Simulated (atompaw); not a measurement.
# Cutoff test, actinium, PAW (atompaw)

* Element: actinium (Ac)
* Generator: atompaw 4.2.0.5
* Type: PAW
* Functional: PBEsol
* Relativity: scalar-relativistic
* Frozen core: [Xe] 4f14 5d10
* Valence charge: 11
* Reference configuration: 6s2 6p6 6d1 7s2 7p0
* Partial waves: 6s (bound): rc 2.40 bohr; 7s (bound): rc 2.50 bohr; 6p (bound): rc 2.90 bohr; 7p (bound, empty): rc 3.00 bohr; 6d (bound): rc 3.00 bohr; 6d channel at 2.8 Ry: rc 3.00 bohr; 5f channel at -0.15 Ry: rc 3.00 bohr; 5f channel at 0.2 Ry: rc 3.00 bohr
* Local potential: ultrasoft scheme with l = 4 at -0.5 Ry, radius 2.25 bohr
* Core correction: smooth core density matched at 2.35 bohr
* Augmentation charge: sinc compensation charge, radius 2.45 bohr; PAW radius 3.00 bohr; waves and projectors: custom rrkj vanderbiltortho

The pseudo-atom Hamiltonian at the reference potential is diagonalised in spherical Bessel functions j_l(qr) that vanish at 20 bohr, with q² up to the cutoff. All-electron valence levels (Ry): 6s -2.9876, 7s -0.2921, 6p -1.4802, 7p -0.0856, 6d -0.1668.

Q: How do the lowest levels (Ry) of each channel move with the cutoff, and are there ghosts?

A:

| cutoff (Ry) | s #1 | s #2 | p #1 | p #2 | d #1 | f #1 | Σ f·Δε (mRy) |
| --- | --- | --- | --- | --- | --- | --- | --- |
| 8 | -2.9848 | -0.2884 | -1.4779 | -0.0778 | -0.1651 | 0.0843 | 29.2 |
| 10 | -2.9872 | -0.2905 | -1.4799 | -0.0815 | -0.1665 | 0.0382 | 6.7 |
| 12 | -2.9874 | -0.2915 | -1.4800 | -0.0843 | -0.1668 | 0.0084 | 3.1 |
| 15 | -2.9874 | -0.2919 | -1.4802 | -0.0854 | -0.1668 | 0.0007 | 1.4 |
| 18 | -2.9875 | -0.2921 | -1.4802 | -0.0854 | -0.1668 | 0.0006 | 0.4 |
| 21 | -2.9876 | -0.2921 | -1.4802 | -0.0855 | -0.1668 | 0.0005 | 0.3 |
| 25 | -2.9876 | -0.2921 | -1.4802 | -0.0855 | -0.1668 | 0.0004 | 0.2 |
| 400 | -2.9876 | -0.2921 | -1.4803 | -0.0855 | -0.1669 | 0.0004 | 0.0 |

Result: no extra level below or beside the all-electron valence levels (s, p, d, f tested); 10 mRy is reached at 10 Ry and 1 mRy at 18 Ry.

The atompaw run behind this needed 33 s (wall time) on one thread (processor not recorded).
